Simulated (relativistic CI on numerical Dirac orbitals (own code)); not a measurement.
## Inner-shell lines of Cm LXXX

Computed by Dirac-Coulomb-Breit CI, orbitals from a KLI potential per configuration, a model potential for QED, unscaled Slater integrals (own radial code, finite nucleus).

CI space (outside the closed core 1s2 2p6): 2s2.3s2.3p5, 2s.3s2.3p6, 2s.3s2.3p5.4p, 2s2.3s.3p6, 2s.3s.3p6.4p. Levels of other configurations are missing.

The table holds the strongest lines. The upper levels have an inner-shell vacancy. Auger decay, open to those above the ionisation limit, is not computed, and radiative decays to configurations outside the model are missing too. Absolute energies can be off by a few tenths of a per cent, so close lines can change order. LS names give the leading component, which can be well under half, for lower levels too. Brackets number the levels in order of energy.

```
 E (eV)                      Upper                    Lower   A (s⁻¹)  gA (s⁻¹)
19380.8      2s.3s2.3p6 2S_1/2 [4]  2s2.3s2.3p5 2P°_1/2 [2]  2.09e+15  4.19e+15
20652.9      2s.3s2.3p6 2S_1/2 [4]  2s2.3s2.3p5 2P°_3/2 [1]  1.85e+15  3.70e+15
23882.4   2s.3s2.3p5.4p 2P_1/2 [7]  2s2.3s2.3p5 2P°_1/2 [2]  2.91e+10  5.82e+10
23884.3   2s.3s2.3p5.4p 2D_3/2 [8]  2s2.3s2.3p5 2P°_1/2 [2]  2.26e+09  9.02e+09
24376.5  2s.3s2.3p5.4p 2P_3/2 [10]  2s2.3s2.3p5 2P°_1/2 [2]  4.21e+09  1.68e+10
24381.3  2s.3s2.3p5.4p 2P_1/2 [11]  2s2.3s2.3p5 2P°_1/2 [2]  3.87e+10  7.74e+10
24417.4  2s.3s2.3p5.4p 2S_1/2 [15]  2s2.3s2.3p5 2P°_1/2 [2]  3.47e+09  6.93e+09
25135.1  2s.3s.3p6.4p 4P°_1/2 [19]    2s2.3s.3p6 2S_1/2 [3]  1.28e+14  2.56e+14
25135.9  2s.3s.3p6.4p 4P°_3/2 [20]    2s2.3s.3p6 2S_1/2 [3]  4.83e+14  1.93e+15
25145.6   2s.3s2.3p5.4p 4P_3/2 [5]  2s2.3s2.3p5 2P°_3/2 [1]  2.21e+14  8.82e+14
25146.9   2s.3s2.3p5.4p 2D_5/2 [6]  2s2.3s2.3p5 2P°_3/2 [1]  5.06e+14  3.04e+15
25154.5   2s.3s2.3p5.4p 2P_1/2 [7]  2s2.3s2.3p5 2P°_3/2 [1]  5.25e+14  1.05e+15
25156.4   2s.3s2.3p5.4p 2D_3/2 [8]  2s2.3s2.3p5 2P°_3/2 [1]  2.82e+14  1.13e+15
25169.7  2s.3s2.3p5.4p 2D_3/2 [16]  2s2.3s2.3p5 2P°_1/2 [2]  5.08e+14  2.03e+15
25171.0  2s.3s2.3p5.4p 4D_1/2 [17]  2s2.3s2.3p5 2P°_1/2 [2]  1.25e+14  2.50e+14
25190.3  2s.3s.3p6.4p 2P°_1/2 [21]    2s2.3s.3p6 2S_1/2 [3]  3.97e+14  7.95e+14
25197.8  2s.3s2.3p5.4p 4P_1/2 [18]  2s2.3s2.3p5 2P°_1/2 [2]  4.10e+14  8.21e+14
25642.1  2s.3s.3p6.4p 2P°_3/2 [27]    2s2.3s.3p6 2S_1/2 [3]  3.55e+14  1.42e+15
25645.3  2s.3s.3p6.4p 2P°_1/2 [28]    2s2.3s.3p6 2S_1/2 [3]  5.36e+14  1.07e+15
25648.6  2s.3s2.3p5.4p 2P_3/2 [10]  2s2.3s2.3p5 2P°_3/2 [1]  2.42e+14  9.69e+14
25653.4  2s.3s2.3p5.4p 2P_1/2 [11]  2s2.3s2.3p5 2P°_3/2 [1]  3.87e+14  7.75e+14
25654.2  2s.3s2.3p5.4p 2D_5/2 [12]  2s2.3s2.3p5 2P°_3/2 [1]  4.35e+14  2.61e+15
25658.5  2s.3s2.3p5.4p 2D_5/2 [13]  2s2.3s2.3p5 2P°_3/2 [1]  1.20e+14  7.19e+14
25664.3  2s.3s2.3p5.4p 2P_3/2 [14]  2s2.3s2.3p5 2P°_3/2 [1]  3.24e+14  1.30e+15
25674.5  2s.3s2.3p5.4p 4P_3/2 [22]  2s2.3s2.3p5 2P°_1/2 [2]  2.38e+13  9.54e+13
25676.8  2s.3s2.3p5.4p 2P_1/2 [24]  2s2.3s2.3p5 2P°_1/2 [2]  5.63e+14  1.13e+15
25678.9  2s.3s2.3p5.4p 2D_3/2 [25]  2s2.3s2.3p5 2P°_1/2 [2]  5.35e+14  2.14e+15
25689.5  2s.3s2.3p5.4p 2S_1/2 [15]  2s2.3s2.3p5 2P°_3/2 [1]  1.79e+14  3.57e+14
25694.6  2s.3s.3p6.4p 2P°_3/2 [29]    2s2.3s.3p6 2S_1/2 [3]  2.01e+14  8.03e+14
26441.8  2s.3s2.3p5.4p 2D_3/2 [16]  2s2.3s2.3p5 2P°_3/2 [1]  2.49e+09  9.94e+09
26443.1  2s.3s2.3p5.4p 4D_1/2 [17]  2s2.3s2.3p5 2P°_3/2 [1]  3.41e+09  6.82e+09
26469.9  2s.3s2.3p5.4p 4P_1/2 [18]  2s2.3s2.3p5 2P°_3/2 [1]  1.02e+12  2.04e+12
26946.6  2s.3s2.3p5.4p 4P_3/2 [22]  2s2.3s2.3p5 2P°_3/2 [1]  1.97e+09  7.89e+09
26948.9  2s.3s2.3p5.4p 2P_1/2 [24]  2s2.3s2.3p5 2P°_3/2 [1]  1.53e+10  3.06e+10
26951.0  2s.3s2.3p5.4p 2D_3/2 [25]  2s2.3s2.3p5 2P°_3/2 [1]  8.20e+09  3.28e+10
```

The calculation behind this took 0.28 s (wall time) on one thread (processor not recorded).
